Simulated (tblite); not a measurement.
Run record: tight-binding relaxation, `C[C@@H]1[CH][Si@@](C)(N)O1` [radical].

Computed with GFN2-xTB geometry optimisation, gas phase (tblite 0.8.0). Start geometry: from a force field or distance geometry. The input is one job of a driver script: a line of settings, then coordinates in Å.

Command:
```bash
OMP_NUM_THREADS=1 python probes_run.py task.json out
```

Input:
```
{"job": {"kind": "relax", "xc": "GFN2-xTB", "basis": "xTB"}, "charge": 0, "multiplicity": 2}
C      2.632800     0.476700     0.658900
C      1.183500     0.400400     0.234900
C      0.242600     0.285500     1.430800
Si    -0.841500    -0.222100     0.000800
C     -2.214300    -1.394700     0.380600
N     -1.191700     1.156600    -1.040200
O      0.731300    -0.878000    -0.137300
H      2.657200     0.705700     1.759200
H      3.130300     1.329600     0.148700
H      3.153700    -0.454400     0.436900
H      0.855600     1.107700    -0.546500
H      0.581700    -0.504000     2.113800
H     -3.187000    -0.866000     0.253900
H     -2.163500    -1.819900     1.403700
H     -2.221600    -2.270000    -0.303800
H     -1.422600     1.995900    -0.434100
H     -1.933400     0.963000    -1.720800
```

Output:
```
step      E/eV     max force
  0    -605.49924    2.715
  1    -605.84303    1.821
  2    -606.09805    1.250
  3    -606.23668    0.999
  4    -606.35448    0.774
  5    -606.42288    0.834
  6    -606.51422    0.684
  7    -606.60122    0.866
  8    -606.66967    0.715
  9    -606.70822    0.412
... (144 lines left out)
154    -607.58097    0.027
155    -607.58109    0.029
156    -607.58124    0.041
157    -607.58143    0.043
158    -607.58148    0.073
159    -607.58174    0.027
160    -607.58190    0.017
161    -607.58204    0.017
162    -607.58208    0.012
163    -607.58210    0.010
```

«max force» is the largest atomic force in eV/Å.

Task: From which step on does the largest force stay under 0.1 eV/Å, and how much energy is left to gain from there?

Result: From step 143 (0.046 eV/Å), 2.4 meV above the end.

In short: energy lowered by 48.0 kcal/mol over 163 steps; largest atomic force 0.010 eV/Å at the end.

Task: Where do the atoms end?

Result: 1.085 Å rms from the input after alignment:
```
atom  x, y, z in Å
C1     2.4292   -0.1681    0.8549
C2     1.3133    0.7599    0.3847
C3     0.1529    0.8674    1.3022
Si4   -0.8735    0.1297   -0.0691
C5    -1.6210   -1.5979    0.1489
N6    -2.0002    1.0366   -1.0005
O7     0.6434    0.2358   -0.7666
H8     2.9151    0.2524    1.7316
H9     3.1598   -0.2936    0.0605
H10    2.0088   -1.1392    1.1030
H11    1.7482    1.7334    0.1140
H12    0.2084    1.1190    2.3446
H13   -2.5477   -1.5396    0.7079
H14   -0.9543   -2.2723    0.6739
H15   -1.8434   -2.0296   -0.8200
H16   -1.7625    1.9615   -1.3185
H17   -2.9835    0.9566   -0.8120
```

The run took 0.91 s of wall time on one thread of an Arm Neoverse V2, no GPU, shared host.
Labels such as C1 count atoms from 1, the log's own numbers from 0.
